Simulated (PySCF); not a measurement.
Isomers of C7H9F. Method used: TDDFT CAM-B3LYP/def2-SVPD, vertical, gas phase, core orbitals frozen in the response (PySCF). Geometries: GFN2-xTB; one conformer of each isolated species. Triplets are in the Tamm–Dancoff approximation.

A. `C=C[C@@H]1C=C(C)[C@@H]1F`
B. `CCC#C/C=C/CF`
C. `CC/C(F)=C1\C=CC1`
D. `C=C[C@](C)(F)C#CC`

Lowest singlet levels (six at most, fewer where fewer were computed) with oscillator strengths:

1. 5.39 eV (f 0.000); 5.56 eV (f 0.425); 6.30 eV (f 0.000); 6.39 eV (f 0.001); 7.01 eV (f 0.001); 7.19 eV (f 0.051); T1 3.46 eV
2. 5.62 eV (f 0.470); 6.22 eV (f 0.000); 6.82 eV (f 0.012); 6.86 eV (f 0.043); 7.02 eV (f 0.043); 7.33 eV (f 0.098); T1 3.24 eV
3. 6.26 eV (f 0.001); 6.70 eV (f 0.003); 6.91 eV (f 0.025); 7.09 eV (f 0.010); 7.35 eV (f 0.019); 7.47 eV (f 0.214); T1 4.52 eV
4. 6.51 eV (f 0.283); 6.95 eV (f 0.034); 7.22 eV (f 0.002); 7.24 eV (f 0.032); 7.44 eV (f 0.034); 7.57 eV (f 0.086); T1 4.33 eV

**Question.** Which spectrum belongs to which structure?

**Answer.** 1 = B, 2 = C, 3 = D, 4 = A.
- A: S1 at 6.51 eV, HOMO→LUMO (93%); Löwdin shares by element: HOMO carbon 71% or more (atoms not listed hold the other 29%); LUMO carbon 60% or more (atoms not listed hold the other 40%); HOMO -8.59 and LUMO 0.85 eV.
- B: S1 at 5.39 eV, HOMO-1→LUMO (95%); Löwdin shares by element: HOMO carbon 82% or more (atoms not listed hold the other 19%); LUMO carbon 76% or more (atoms not listed hold the other 24%); HOMO -7.89 and LUMO 0.45 eV; point group Cs, 2 of its 6 listed states under f = 0.0005.
- C: S1 at 5.62 eV, HOMO→LUMO (96%); Löwdin shares by element: HOMO carbon 78% or more (atoms not listed hold the other 22%); LUMO carbon 74% or more (atoms not listed hold the other 26%); HOMO -7.62 and LUMO 0.56 eV.
- D: S1 at 6.26 eV, HOMO→LUMO+3 (29%), HOMO→LUMO+2 (22%), HOMO→LUMO (10%); Löwdin shares by element: HOMO carbon 83% or more (atoms not listed hold the other 17%); LUMO carbon 57% or more (atoms not listed hold the other 43%); HOMO -8.83 and LUMO 1.12 eV.

Time and hardware: 4 timed runs behind this (TDDFT CAM-B3LYP/def2-SVPD; inputs of 17 atoms) needed 74 s to 1.8 min of wall time each, on one thread of various Arm Neoverse processors. The hosts were shared with other jobs.
